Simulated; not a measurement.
Values are calculated unless marked as measured or tabulated.
Bh, configuration [Rn] 5f14 6d(up 4, down 1) 7s2 (spins set by hand, not the high-spin state). Level of theory: scalar-relativistic Kohn-Sham, PBEsol, spin-polarised, spherical densities, finite nucleus; Fermi nuclear charge, rms radius 5.97 fm (estimated from 0.836 A^(1/3) + 0.57 fm) (a radial shooting solver on a logarithmic mesh with Libxc functionals).

Normalised radial functions P(r) = r R(r), r in bohr:

r           5f up  5f down  7s down
0.002269   0.0000   0.0000   0.0525
0.0031     0.0000   0.0000   0.0553
0.00427    0.0000   0.0000   0.0541
0.005833   0.0001   0.0001   0.0466
0.008033   0.0002   0.0002   0.0298
0.01097    0.0006   0.0006   0.0032
0.01499    0.0017   0.0017  -0.0314
0.02065    0.0051   0.0051  -0.0656
0.02821    0.0141   0.0141  -0.0793
0.03884    0.0377   0.0378  -0.0506
0.05307    0.0910   0.0913   0.0229
0.0725     0.1974   0.1981   0.0985
0.09984    0.3765   0.3778   0.0897
0.1364     0.5799   0.5818  -0.0374
0.1878     0.6699   0.6721  -0.1496
0.2566     0.4385   0.4399  -0.0462
0.3506    -0.1636  -0.1643   0.1739
0.4828    -0.8741  -0.8771   0.1416
0.6595    -1.2066  -1.2103  -0.1748
0.9083    -1.0368  -1.0384  -0.3107
1.241     -0.6351  -0.6317  -0.0087
1.695     -0.2862  -0.2800   0.4386
2.334     -0.0902  -0.0863   0.6646
3.189     -0.0198  -0.0187   0.5798
4.392     -0.0025  -0.0023   0.3339
6         -0.0002  -0.0002   0.1299
8.197     0.0000  0.0000   0.0316

5f up: eigenvalue -36.188 eV, 1 radial node at r = 0.326 bohr, <r> = 0.832 bohr, 90 % of the charge inside 1.28 bohr. 5f down: eigenvalue -35.892 eV, 1 radial node at r = 0.326 bohr, <r> = 0.829 bohr, 90 % of the charge inside 1.27 bohr. 7s down: eigenvalue -6.551 eV, 6 radial nodes at r = 0.0113, 0.0488, 0.126, 0.274, 0.562, 1.25 bohr, <r> = 2.94 bohr, 90 % of the charge inside 4.35 bohr.

The calculation behind this took 0.5 s of wall time on one thread (processor not recorded).
